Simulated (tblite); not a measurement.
Computed values, GFN2-xTB/tblite, gas phase, harmonic and unscaled. Against measured fundamentals such values can be off by several per cent, at times by over 20. Modes of hydrogen on silicon can be 10 to 20 % off. One conformer each. Thermal functions are those of the rigid rotor and harmonic oscillator, without mixing of conformers.

Problem. Order these by their heat capacity Cp at 298.15 K, highest first (cal/(mol K)).
A. `C=C(F)[Si]1(C[SiH3])[SiH2]O[SiH2]1`
B. `C=C(C)[SiH2][C@H](F)C(C)=O`
C. `C=C(C)[SiH2]N([SiH3])[SiH2]OC`
D. `CCC1=C(F)[Si@H](OC)C1`
E. `C[C@@H]1CC[C@@]1([SiH3])C(=O)F`

Solution. C (56.5), A (55.8), B (45.1), D (42.3), E (41.6).

| SMILES | atoms | mass (u) | symmetry number | modes under 300 cm⁻¹ | ZPE (kcal/mol) | S translation (cal/(mol K)) | S rotation | S vibration | S | Cp |
| --- | --- | --- | --- | --- | --- | --- | --- | --- | --- | --- |
| C=C(C)[SiH2]N([SiH3])[SiH2]OC | 24 | 177.05 | 1 | 14 | 109.2 | 41.4 | 31.0 | 54.1 | 126.5 | 56.5 |
| C=C(F)[Si]1(C[SiH3])[SiH2]O[SiH2]1 | 20 | 193.99 | 1 | 11 | 76.4 | 41.7 | 31.3 | 51.4 | 124.4 | 55.8 |
| C=C(C)[SiH2][C@H](F)C(C)=O | 20 | 146.06 | 1 | 10 | 94.5 | 40.9 | 29.7 | 40.5 | 111.0 | 45.1 |
| CCC1=C(F)[Si@H](OC)C1 | 20 | 146.06 | 1 | 10 | 98.0 | 40.9 | 30.0 | 37.8 | 108.6 | 42.3 |
| C[C@@H]1CC[C@@]1([SiH3])C(=O)F | 20 | 146.06 | 1 | 8 | 95.8 | 40.9 | 29.4 | 30.9 | 101.2 | 41.6 |

Entropies and Cp are for 298.15 K and 1 bar.

Run times: 5 timed runs behind this (GFN2-xTB harmonic vibrations; inputs of 20 to 24 atoms) took 0.72 to 3.4 s of wall time each (median 1.5 s), on one thread of various Arm Neoverse and Intel Xeon processors. The hosts were shared with other jobs.
